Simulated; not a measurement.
Values are calculated unless marked as measured or tabulated.
Question: The fermium ion Fm8+ is in [Rn] 5f6. Level of theory: scalar-relativistic Kohn-Sham, PBE, spin-polarised, spherical densities, finite nucleus; Fermi nuclear charge, rms radius of each element as measured or else 0.836 A^(1/3) + 0.57 fm (a radial shooting solver on a logarithmic mesh with Libxc functionals). Open shells are filled with parallel spins first. One electron is removed from 5f, 6p, 5d, 6s in turn, with full relaxation. Which removal costs least, and what does each cost?

Answer: 6p 139.67 eV; 5f 142.56 eV; 6s 184.00 eV; 5d 278.20 eV. The 6p electron leaves first.

Timing: 5 timed runs behind this needed 0.34 to 0.38 s of wall time each (median 0.35 s), on one thread (processor not recorded).
